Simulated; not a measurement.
Isoelectronic series with 56 electrons, all held in the configuration [Xe] 6s2, which need not be the ground one along the series. Method: Dirac Kohn-Sham, PBEsol, spin-unpolarised, spherical densities, point nucleus; computed with a radial shooting solver on a logarithmic mesh with Libxc functionals. Total energies (hartree) and orbital eigenvalues (eV):

| ion | E (hartree) | 6s1/2 | 5p3/2 | 5p1/2 | 5s1/2 |
|---|---|---|---|---|---|
| Ba | -8136.1205 | -3.2461 | -18.0938 | -20.1823 | -33.6612 |
| Gd8+ | -11251.9468 | -84.8672 | -152.0265 | -160.1035 | -185.2198 |
| Hf16+ | -14966.6842 | -228.9073 | -368.4404 | -388.3808 | -425.6809 |
| Hg24+ | -19325.3420 | -431.0996 | -660.7025 | -701.5261 | -751.8121 |
| Ra32+ | -24391.3885 | -692.7973 | -1027.844 | -1103.080 | -1167.460 |
| Cm40+ | -30255.5637 | -1017.556 | -1470.183 | -1599.930 | -1679.912 |
| Rf48+ | -37054.0887 | -1411.201 | -1988.569 | -2202.894 | -2300.584 |
| Cn56+ | -45008.6310 | -1883.056 | -2584.045 | -2929.197 | -3047.704 |

Cost: 8 timed runs behind this took 0.13 to 0.15 s of wall time each (median 0.14 s), on one thread (processor not recorded).
